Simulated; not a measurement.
Species: Ac43+. Configuration: [Kr] 4d9 5d1 (not the ground configuration). Calculated with a radial shooting solver on a logarithmic mesh with Libxc functionals: scalar-relativistic Kohn-Sham, SCAN, spin-polarised, spherical densities, finite nucleus; open shells are filled with parallel spins first (spin-orbit coupling, left out, can overturn this in heavy ions); meta-GGA in the generalised Kohn-Sham scheme; Fermi nuclear charge, rms radius 5.6697 fm.

Radial electron density D(r) = 4 pi r^2 rho(r):

| r (bohr) | D(r) (e/bohr) | spin D(r) |
|---|---|---|
| 0.0006419 | 10.04 | 0.0000571 |
| 0.0008291 | 14.37 | 0.0000812 |
| 0.00108 | 20.57 | 0.000115 |
| 0.001395 | 28.71 | 0.000159 |
| 0.001802 | 39.40 | 0.000214 |
| 0.002327 | 52.89 | 0.000281 |
| 0.003006 | 69.05 | 0.000356 |
| 0.003914 | 87.55 | 0.000434 |
| 0.005056 | 105.2 | 0.000503 |
| 0.006531 | 119.5 | 0.000582 |
| 0.008437 | 126.8 | 0.000796 |
| 0.01099 | 125.1 | 0.00171 |
| 0.01419 | 117.2 | 0.00522 |
| 0.01833 | 112.2 | 0.0169 |
| 0.02368 | 121.3 | 0.0529 |
| 0.03059 | 146.3 | 0.153 |
| 0.03983 | 170.8 | 0.409 |
| 0.05145 | 168.5 | 0.906 |
| 0.06646 | 145.1 | 1.63 |
| 0.08585 | 139.3 | 2.16 |
| 0.1118 | 158.7 | 1.67 |
| 0.1444 | 143.9 | 0.315 |
| 0.1865 | 88.22 | 0.429 |
| 0.241 | 67.72 | 3.17 |
| 0.3113 | 75.91 | 4.56 |
| 0.4053 | 48.19 | 2.81 |
| 0.5236 | 14.86 | 2.56 |
| 0.6763 | 3.650 | 2.43 |
| 0.8736 | 0.8411 | 0.805 |
| 1.138 | 0.06421 | 0.0640 |
| 1.469 | 0.001085 | 0.00109 |

D(r) has 4 maxima, at r = 0.00914, 0.0446, 0.119, 0.301 bohr, and minima at 0.0182, 0.0786, 0.232 bohr, inside which lie 1.85, 10.94, 29.07 electrons.

The run behind this took 0.15 s (wall time) on one thread (processor not recorded).
